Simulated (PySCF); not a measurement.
Species: C4H11ClSi2.
SMILES with atom numbers: `[CH3:1][Si@H:2]1[CH2:3][Si@H:4]([CH2:5][Cl:6])[CH2:7]1` (hydrogens: H8, H9, H10 on C1; H11 on Si2; H12, H13 on C3; H14 on Si4; H15, H16 on C5; H17, H18 on C7)

Structure used (GFN2-xTB), in Å, numbered top down from 1:
```xyz
18
C4H11ClSi2 angstrom
C      2.8935   -0.0760   -0.0718
Si     1.1793    0.5602   -0.5725
C      0.0596   -0.7818   -1.3821
Si    -1.2052   -0.6642    0.0478
C     -2.8724    0.0818   -0.5150
Cl    -2.5664    1.5850   -1.4200
C     -0.0693    0.6210    0.8934
H      2.8190   -0.9980    0.4963
H      3.4143    0.6507    0.5426
H      3.5097   -0.2715   -0.9430
H      1.2824    1.8056   -1.3409
H      0.5255   -1.7571   -1.4890
H     -0.3323   -0.5129   -2.3585
H     -1.5217   -1.8921    0.7895
H     -3.5168    0.3447    0.3191
H     -3.4223   -0.5772   -1.1812
H      0.3392    0.2964    1.8460
H     -0.5249    1.5917    1.0632
```

The closed-shell SCF was solved with PySCF and density fitting under several settings on one GFN2-xTB geometry (grid level 2 and gas phase unless stated).

| settings | basis functions | SCF cycles | E (Eh) | HOMO (eV) | LUMO (eV) | dipole (D) |
| --- | --- | --- | --- | --- | --- | --- |
| PBE0/pcSseg-1 | 195 | 12 | -1197.6049 | -7.62 | 0.46 | 1.86 |
| wB97X-D/def2-SVPD | 243 | 13 | -1197.7736 | -9.42 | 1.86 | 1.84 |
| wB97X/MINI, grid level 1, start guess vsap | 58 | 9 | -1191.5049 | -11.19 | 2.24 | 1.67 |
| mPW1PW91/pcSseg-0, grid level 1 | 97 | 9 | -1196.7135 | -7.86 | 0.56 | 2.05 |
| PBE0/pcseg-1 | 165 | 12 | -1197.5877 | -7.64 | 0.33 | 1.95 |
| B3LYP/IGLO-II | 259 | 13 | -1198.3087 | -7.30 | 0.35 | 1.53 |
| OLYP/pcSseg-1, level shift 0.1 Eh | 195 | 10 | -1198.1234 | -6.22 | -0.25 | 1.72 |

**Question.** Estimate the row for these settings: PW91/def2-SVPD, IEF-PCM cyclohexane.

**Answer.** 
```csv
settings,basis functions,SCF cycles,E (Eh),HOMO (eV),LUMO (eV),dipole (D)
"PW91/def2-SVPD, IEF-PCM cyclohexane",243,14,-1197.7049,-6.38,-0.78,2.01
```

**Question.** Over all rows, what range does the HOMO–LUMO gap span?

**Answer.** From 5.60 eV (PW91/def2-SVPD, IEF-PCM cyclohexane) to 13.43 eV (wB97X/MINI, grid level 1, start guess vsap). The functional of the narrowest has no exact exchange, that of the widest range-separated exact exchange.

**Question.** And the dipole moment?

**Answer.** From 1.53 D (B3LYP/IGLO-II) to 2.05 D (mPW1PW91/pcSseg-0, grid level 1); the largest is 1.34 times the smallest, and the median is 1.85 D.

**Question.** Compare two rows with the functional PBE0: PBE0/pcseg-1 and PBE0/pcSseg-1. Which energy is lower, and by how much?

**Answer.** PBE0/pcSseg-1 (195 functions) lies 0.0172 Eh or 10.8 kcal/mol below PBE0/pcseg-1 (165 functions).

wB97X-D ran without the empirical dispersion term, which would shift the total energy alone. Cycle counts include a coarse-grid stage where the run had one. Geometry: GFN2-xTB, one conformer.

Run times: 8 timed runs behind this (inputs of 18 atoms) took 19 s to 2.5 min of wall time each (median 54 s), on one thread of Intel Xeon at 2.5 GHz or Intel Xeon at 2.7 GHz. Among them: wB97X/MINI indirect spin-spin coupling, 19 s; mPW1PW91/pcSseg-0 indirect spin-spin coupling, 25 s; PBE0/pcseg-1 NMR shielding, 30 s; TDDFT B3LYP/IGLO-II, 82 s; PBE0/pcSseg-1 NMR shielding, 88 s; TDDFT wB97X-D/def2-SVPD, 2.5 min. This isn't a like-for-like benchmark. The hosts were shared, so the times are rough.
